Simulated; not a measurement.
Nudged elastic band run: BF2H3NO

Input:

```yaml
crystal:
  periodic: [false, false, false]
  atoms:
    - { symbol: B, position_ang: [-0.037727, 0.242798, 0.113841] }
    - { symbol: F, position_ang: [-0.242804, 0.993035, 1.230078] }
    - { symbol: O, position_ang: [1.25759, 0.033192, -0.232822] }
    - { symbol: H, position_ang: [1.365663, -0.516308, -1.015243] }
    - { symbol: "N", position_ang: [-1.177844, -0.174421, -0.598577] }
    - { symbol: H, position_ang: [-2.107511, 0.005374, -0.241621] }
    - { symbol: H, position_ang: [-1.161009, -0.707832, -1.456461] }
    - { symbol: F, position_ang: [-0.099259, -0.827738, 2.360903] }
magnetization:
  spin_polarized: true
  initial_magnetization: 1
basis:
  gaussian: { orbitals: def2-SVP }
hamiltonian:
  xc: r2scan
  dispersion: d4
neb:
  order_check: false
  images: 7
  f_tol: 0.03
  max_iterations: 60
  final_atoms:
    - { symbol: B, position_ang: [-0.40402729, 0.34102971, -0.03869244] }
    - { symbol: F, position_ang: [-0.5758867, 1.08174368, 1.04941167] }
    - { symbol: O, position_ang: [0.71274859, -0.3333833, -0.34380632] }
    - { symbol: H, position_ang: [1.48133209, -0.93396509, 1.04964419] }
    - { symbol: "N", position_ang: [-1.48516261, 0.14177917, -0.96668702] }
    - { symbol: H, position_ang: [-2.43981483, 0.00858349, -0.64093277] }
    - { symbol: H, position_ang: [-1.30216636, -0.27195196, -1.87631253] }
    - { symbol: F, position_ang: [1.81007611, -0.98573569, 1.92747323] }
  initial_path:
    images:
      - { positions_ang: [[-0.037727, 0.242798, 0.113841], [-0.242804, 0.993035, 1.230078], [1.25759, 0.033192, -0.232822], [1.365663, -0.516308, -1.015243], [-1.177844, -0.174421, -0.598577], [-2.107511, 0.005374, -0.241621], [-1.161009, -0.707832, -1.456461], [-0.099259, -0.827738, 2.360903]] }
      - { positions_ang: [[-0.03154586, 0.1887376, 0.0855936], [-0.19464147, 0.76581182, 1.31489726], [1.24774638, 0.05609575, -0.34443295], [1.42825556, -0.58641362, -0.95919666], [-1.21581976, -0.16539011, -0.64893871], [-2.05940334, -0.24954103, -0.35197399], [-1.28199098, -0.37463689, -1.45852346], [-0.09550153, -0.58656353, 2.5226729]] }
      - { positions_ang: [[-0.02536472, 0.1346772, 0.05734621], [-0.14647895, 0.53858864, 1.39971652], [1.23790275, 0.0789995, -0.45604389], [1.49084812, -0.65651924, -0.90315032], [-1.25379552, -0.15635921, -0.69930042], [-2.01129567, -0.50445606, -0.46232698], [-1.40297295, -0.04144177, -1.46058591], [-0.09174406, -0.34538905, 2.68444279]] }
      - { positions_ang: [[-0.01918357, 0.08061679, 0.02909881], [-0.09831642, 0.31136546, 1.48453579], [1.22805913, 0.10190324, -0.56765484], [1.55344068, -0.72662485, -0.84710398], [-1.29177127, -0.14732832, -0.74966212], [-1.96318801, -0.75937109, -0.57267998], [-1.52395493, 0.29175334, -1.46264837], [-0.0879866, -0.10421458, 2.84621269]] }
      - { positions_ang: [[-0.01300243, 0.02655639, 0.00085142], [-0.0501539, 0.08414227, 1.56935505], [1.21821551, 0.12480699, -0.67926578], [1.61603324, -0.79673047, -0.79105764], [-1.32974703, -0.13829743, -0.80002383], [-1.91508035, -1.01428611, -0.68303297], [-1.64493691, 0.62494846, -1.46471082], [-0.08422913, 0.1369599, 3.00798258]] }
      - { positions_ang: [[-0.11075865, 0.10517472, -0.00903455], [-0.1815871, 0.33354263, 1.4393692], [1.09184878, 0.01025942, -0.59540092], [1.58235795, -0.83103913, -0.33088218], [-1.36860093, -0.06827828, -0.84168963], [-2.04626397, -0.75856871, -0.67250792], [-1.55924427, 0.40072335, -1.56761125], [0.38934718, -0.143714, 2.73785524]] }
      - { positions_ang: [[-0.20851486, 0.18379305, -0.01892051], [-0.3130203, 0.58294298, 1.30938336], [0.96548205, -0.10428815, -0.51153605], [1.54868266, -0.86534778, 0.12929327], [-1.40745482, 0.00174087, -0.88335543], [-2.17744759, -0.50285131, -0.66198287], [-1.47355163, 0.17649825, -1.67051168], [0.86292349, -0.4243879, 2.4677279]] }
      - { positions_ang: [[-0.30627108, 0.26241138, -0.02880647], [-0.4444535, 0.83234333, 1.17939752], [0.83911532, -0.21883572, -0.42767119], [1.51500737, -0.89965644, 0.58946873], [-1.44630871, 0.07176002, -0.92502122], [-2.30863121, -0.24713391, -0.65145782], [-1.38785899, -0.04772686, -1.77341211], [1.3364998, -0.70506179, 2.19760056]] }
      - { positions_ang: [[-0.40402729, 0.34102971, -0.03869244], [-0.5758867, 1.08174368, 1.04941167], [0.71274859, -0.3333833, -0.34380632], [1.48133209, -0.93396509, 1.04964419], [-1.48516261, 0.14177917, -0.96668702], [-2.43981483, 0.00858349, -0.64093277], [-1.30216636, -0.27195196, -1.87631253], [1.81007611, -0.98573569, 1.92747323]] }
```

Run as:

```bash
$ dft run input.yaml --threads 4 --pin off --max-ram 5120MiB --backend cpu --events-out ev --progress --plain --runs-dir out
```

Output, in part (warnings, iteration lines):

```
NEB end point (image 0): max|allowed force component| = 2.469e-2 eV/Å (the criterion of neb.relax_end_points is 1.000e-2)
WARN: NEB end point (image 8): max|allowed force component| = 5.671e-2 eV/Å (the criterion of neb.relax_end_points is 1.000e-2). That is over neb.f_tol: it is no minimum, so the barrier can be far off. Relax it first
NEB iter   1: max|band force component| = 2.313e1 eV/Å  barrier→ = 5.2285 eV  barrier← = 6.0508 eV  Δτ_max = 0.2000 Å  (847 SCF iters)
NEB iter   2: max|band force component| = 7.534e0 eV/Å  barrier→ = 2.2917 eV  barrier← = 3.1141 eV  Δτ_max = 0.2000 Å  (330 SCF iters)
NEB iter   3: max|band force component| = 4.235e0 eV/Å  barrier→ = 1.3874 eV  barrier← = 2.2097 eV  Δτ_max = 0.1985 Å  (343 SCF iters)
NEB iter   4: max|band force component| = 1.234e0 eV/Å  barrier→ = 0.7309 eV  barrier← = 1.5532 eV  Δτ_max = 0.1987 Å  (394 SCF iters)
NEB iter   5: max|band force component| = 1.202e0 eV/Å  barrier→ = 0.4376 eV  barrier← = 1.2599 eV  Δτ_max = 0.2000 Å  (496 SCF iters)
NEB iter   6: max|band force component| = 7.075e-1 eV/Å  barrier→ = 0.3323 eV  barrier← = 1.1546 eV  Δτ_max = 0.2000 Å  (502 SCF iters)
NEB iter   7: max|band force component| = 3.334e0 eV/Å  barrier→ = 0.3726 eV  barrier← = 1.1950 eV  Δτ_max = 0.1033 Å  (524 SCF iters)
NEB iter   8: max|band force component| = 9.975e-1 eV/Å  barrier→ = 0.2296 eV  barrier← = 1.0520 eV  Δτ_max = 0.2000 Å  (573 SCF iters)
NEB iter   9: max|band force component| = 6.889e0 eV/Å  barrier→ = 0.1769 eV  barrier← = 0.9993 eV  Δτ_max = 0.1007 Å  (509 SCF iters)
NEB iter  10: max|band force component| = 8.212e-1 eV/Å  barrier→ = 0.1558 eV  barrier← = 0.9781 eV  Δτ_max = 0.2000 Å  (463 SCF iters)
NEB iter  11: max|band force component| = 7.845e-1 eV/Å  barrier→ = 0.1686 eV  barrier← = 0.9910 eV  Δτ_max = 0.2000 Å  (511 SCF iters)
NEB iter  12: max|band force component| = 2.822e0 eV/Å  barrier→ = 0.4517 eV  barrier← = 1.2740 eV  Δτ_max = 0.1021 Å  (444 SCF iters)
NEB iter  13: max|band force component| = 1.280e0 eV/Å  barrier→ = 0.1683 eV  barrier← = 0.9907 eV  Δτ_max = 0.2000 Å  (472 SCF iters)
NEB iter  14: max|band force component| = 9.119e-1 eV/Å  barrier→ = 0.1627 eV  barrier← = 0.9850 eV  Δτ_max = 0.2000 Å  (414 SCF iters)
NEB iter  15: max|band force component| = 8.559e-1 eV/Å  barrier→ = 0.1229 eV  barrier← = 0.9453 eV  Δτ_max = 0.2000 Å  (461 SCF iters)
NEB iter  16: max|band force component| = 9.862e-1 eV/Å  barrier→ = 0.2136 eV  barrier← = 1.0360 eV  Δτ_max = 0.1008 Å  (448 SCF iters)
NEB iter  17: max|band force component| = 6.688e-1 eV/Å  barrier→ = 0.1835 eV  barrier← = 1.0058 eV  Δτ_max = 0.1004 Å  (411 SCF iters)
NEB iter  18: max|band force component| = 7.678e-1 eV/Å  barrier→ = 0.0675 eV  barrier← = 0.8898 eV  Δτ_max = 0.0502 Å  (456 SCF iters)
NEB iter  19: max|band force component| = 4.795e-1 eV/Å  barrier→ = 0.0369 eV  barrier← = 0.8592 eV  CI = image 1  Δτ_max = 0.0503 Å  (414 SCF iters)
NEB iter  20: max|band force component| = 4.006e-1 eV/Å  barrier→ = 0.0423 eV  barrier← = 0.8646 eV  CI = image 1  Δτ_max = 0.0502 Å  (419 SCF iters)
NEB iter  21: max|band force component| = 4.529e-1 eV/Å  barrier→ = 0.0464 eV  barrier← = 0.8687 eV  CI = image 1  Δτ_max = 0.0503 Å  (398 SCF iters)
NEB iter  22: max|band force component| = 3.738e-1 eV/Å  barrier→ = 0.0523 eV  barrier← = 0.8746 eV  CI = image 1  Δτ_max = 0.1006 Å  (379 SCF iters)
NEB iter  23: max|band force component| = 1.092e0 eV/Å  barrier→ = 0.1053 eV  barrier← = 0.9276 eV  CI = image 4  Δτ_max = 0.1004 Å  (398 SCF iters)
NEB iter  24: max|band force component| = 5.234e-1 eV/Å  barrier→ = 0.1518 eV  barrier← = 0.9742 eV  CI = image 4  Δτ_max = 0.2000 Å  (409 SCF iters)
NEB iter  25: max|band force component| = 2.011e-1 eV/Å  barrier→ = 0.1543 eV  barrier← = 0.9766 eV  CI = image 4  Δτ_max = 0.2000 Å  (411 SCF iters)
NEB iter  26: max|band force component| = 6.488e-1 eV/Å  barrier→ = 0.1058 eV  barrier← = 0.9281 eV  CI = image 4  Δτ_max = 0.1002 Å  (437 SCF iters)
NEB iter  27: max|band force component| = 8.237e-1 eV/Å  barrier→ = 0.0677 eV  barrier← = 0.8900 eV  CI = image 4  Δτ_max = 0.1000 Å  (410 SCF iters)
NEB iter  28: max|band force component| = 1.306e0 eV/Å  barrier→ = 0.0419 eV  barrier← = 0.8642 eV  CI = image 1  Δτ_max = 0.0991 Å  (433 SCF iters)
NEB iter  29: max|band force component| = 7.930e-1 eV/Å  barrier→ = 0.0522 eV  barrier← = 0.8746 eV  CI = image 1  Δτ_max = 0.2000 Å  (399 SCF iters)
NEB iter  30: max|band force component| = 1.814e0 eV/Å  barrier→ = 0.0731 eV  barrier← = 0.8955 eV  CI = image 1  Δτ_max = 0.1007 Å  (379 SCF iters)
NEB iter  31: max|band force component| = 2.544e0 eV/Å  barrier→ = 0.0853 eV  barrier← = 0.9077 eV  CI = image 1  Δτ_max = 0.0500 Å  (360 SCF iters)
NEB iter  32: max|band force component| = 1.978e0 eV/Å  barrier→ = 0.0913 eV  barrier← = 0.9136 eV  CI = image 1  Δτ_max = 0.1005 Å  (342 SCF iters)
NEB iter  33: max|band force component| = 2.259e0 eV/Å  barrier→ = 0.1048 eV  barrier← = 0.9271 eV  CI = image 1  Δτ_max = 0.1001 Å  (361 SCF iters)
NEB iter  34: max|band force component| = 1.437e0 eV/Å  barrier→ = 0.1166 eV  barrier← = 0.9390 eV  CI = image 1  Δτ_max = 0.1999 Å  (399 SCF iters)
NEB iter  35: max|band force component| = 2.490e0 eV/Å  barrier→ = 0.1504 eV  barrier← = 0.9727 eV  CI = image 1  Δτ_max = 0.1011 Å  (375 SCF iters)
NEB iter  36: max|band force component| = 6.053e-1 eV/Å  barrier→ = 0.1504 eV  barrier← = 0.9728 eV  CI = image 1  Δτ_max = 0.2000 Å  (437 SCF iters)
NEB iter  37: max|band force component| = 1.239e0 eV/Å  barrier→ = 0.1320 eV  barrier← = 0.9544 eV  CI = image 1  Δτ_max = 0.1013 Å  (364 SCF iters)
NEB iter  38: max|band force component| = 1.401e0 eV/Å  barrier→ = 0.1222 eV  barrier← = 0.9445 eV  CI = image 1  Δτ_max = 0.0502 Å  (339 SCF iters)
NEB iter  39: max|band force component| = 1.202e0 eV/Å  barrier→ = 0.1168 eV  barrier← = 0.9391 eV  CI = image 1  Δτ_max = 0.0502 Å  (339 SCF iters)
NEB iter  40: max|band force component| = 1.144e0 eV/Å  barrier→ = 0.1126 eV  barrier← = 0.9350 eV  CI = image 1  Δτ_max = 0.0502 Å  (318 SCF iters)
NEB iter  41: max|band force component| = 9.930e-1 eV/Å  barrier→ = 0.1077 eV  barrier← = 0.9301 eV  CI = image 1  Δτ_max = 0.1007 Å  (358 SCF iters)
NEB iter  42: max|band force component| = 2.074e0 eV/Å  barrier→ = 0.0990 eV  barrier← = 0.9214 eV  CI = image 1  Δτ_max = 0.0503 Å  (375 SCF iters)
NEB iter  43: max|band force component| = 5.214e-1 eV/Å  barrier→ = 0.0941 eV  barrier← = 0.9164 eV  CI = image 1  Δτ_max = 0.1035 Å  (330 SCF iters)
NEB iter  44: max|band force component| = 1.388e0 eV/Å  barrier→ = 0.0844 eV  barrier← = 0.9068 eV  CI = image 1  Δτ_max = 0.0502 Å  (353 SCF iters)
NEB iter  45: max|band force component| = 4.194e-1 eV/Å  barrier→ = 0.0799 eV  barrier← = 0.9022 eV  CI = image 1  Δτ_max = 0.1008 Å  (376 SCF iters)
NEB iter  46: max|band force component| = 7.352e-1 eV/Å  barrier→ = 0.0707 eV  barrier← = 0.8931 eV  CI = image 1  Δτ_max = 0.0502 Å  (309 SCF iters)
NEB iter  47: max|band force component| = 6.184e-1 eV/Å  barrier→ = 0.0666 eV  barrier← = 0.8890 eV  CI = image 1  Δτ_max = 0.0502 Å  (313 SCF iters)
NEB iter  48: max|band force component| = 4.701e-1 eV/Å  barrier→ = 0.0625 eV  barrier← = 0.8848 eV  CI = image 1  Δτ_max = 0.1007 Å  (317 SCF iters)
NEB iter  49: max|band force component| = 1.352e0 eV/Å  barrier→ = 0.0550 eV  barrier← = 0.8773 eV  CI = image 1  Δτ_max = 0.0502 Å  (311 SCF iters)
NEB iter  50: max|band force component| = 7.726e-1 eV/Å  barrier→ = 0.0517 eV  barrier← = 0.8741 eV  CI = image 1  Δτ_max = 0.0505 Å  (363 SCF iters)
NEB iter  51: max|band force component| = 7.837e-1 eV/Å  barrier→ = 0.0485 eV  barrier← = 0.8709 eV  CI = image 1  Δτ_max = 0.0502 Å  (362 SCF iters)
NEB iter  52: max|band force component| = 1.021e0 eV/Å  barrier→ = 0.0455 eV  barrier← = 0.8679 eV  CI = image 1  Δτ_max = 0.0505 Å  (323 SCF iters)
NEB iter  53: max|band force component| = 1.446e0 eV/Å  barrier→ = 0.0428 eV  barrier← = 0.8652 eV  CI = image 1  Δτ_max = 0.1007 Å  (366 SCF iters)
NEB iter  54: max|band force component| = 1.719e0 eV/Å  barrier→ = 0.0388 eV  barrier← = 0.8611 eV  CI = image 1  Δτ_max = 0.2000 Å  (315 SCF iters)
NEB iter  55: max|band force component| = 1.913e0 eV/Å  barrier→ = 0.0319 eV  barrier← = 0.8542 eV  CI = image 1  Δτ_max = 0.2000 Å  (398 SCF iters)
NEB iter  56: max|band force component| = 3.020e0 eV/Å  barrier→ = 0.0322 eV  barrier← = 0.8546 eV  CI = image 1  Δτ_max = 0.1002 Å  (338 SCF iters)
NEB iter  57: max|band force component| = 1.759e0 eV/Å  barrier→ = 0.0303 eV  barrier← = 0.8526 eV  CI = image 1  Δτ_max = 0.1996 Å  (317 SCF iters)
NEB iter  58: max|band force component| = 1.378e0 eV/Å  barrier→ = 0.0123 eV  barrier← = 0.8347 eV  CI = image 1  Δτ_max = 0.2000 Å  (348 SCF iters)
NEB iter  59: max|band force component| = 5.636e-1 eV/Å  barrier→ = 0.0282 eV  barrier← = 0.8505 eV  CI = image 1  Δτ_max = 0.2000 Å  (380 SCF iters)
NEB iter  60: max|band force component| = 1.215e0 eV/Å  barrier→ = 0.0183 eV  barrier← = 0.8407 eV  CI = image 1  Δτ_max = 0.1000 Å  (337 SCF iters)
Error: NEB band did not converge after 60 iterations: max|band force component| = 1.22e0 eV/Å (threshold 3.0e-2); raise `neb.max_iterations` in a new run, which can start from the last band evaluated (`neb.initial_path`, with `crystal.atoms` and `neb.final_atoms` set to its first and last images), …
```

It did not converge within its limit. The band didn't meet its force threshold, so its energies are provisional: the largest band force was still 1.22 eV/Å, and over the last iterations the top moved between 0.01 and 0.03 eV. The end points aren't both relaxed to the band's threshold either. Inner images lie below an end point, which means an intermediate or an end that isn't the lowest structure nearby.

Final band (atoms are numbered from 1 in the order of the input):

| image | path coordinate (Å) | energy (kcal/mol) | O3–H4 (Å) | H4–F8 (Å) |
| --- | --- | --- | --- | --- |
| 0 | 0.00 | 0.0 | 0.96 | 3.69 |
| 1 | 0.24 | 0.4 | 0.96 | 3.65 |
| 2 | 1.39 | -46.0 | 0.97 | 2.59 |
| 3 | 2.54 | -48.8 | 0.97 | 2.67 |
| 4 | 3.67 | -29.0 | 1.04 | 1.55 |
| 5 | 4.80 | -18.8 | 1.81 | 0.94 |
| 6 | 5.91 | -17.0 | 1.78 | 0.94 |
| 7 | 7.01 | -19.9 | 1.77 | 0.94 |
| 8 | 8.12 | -19.0 | 1.70 | 0.94 |

Time of the run: 23 min on 4 threads of Arm Neoverse V1, with other jobs on the host, peak memory 0.24 GiB.
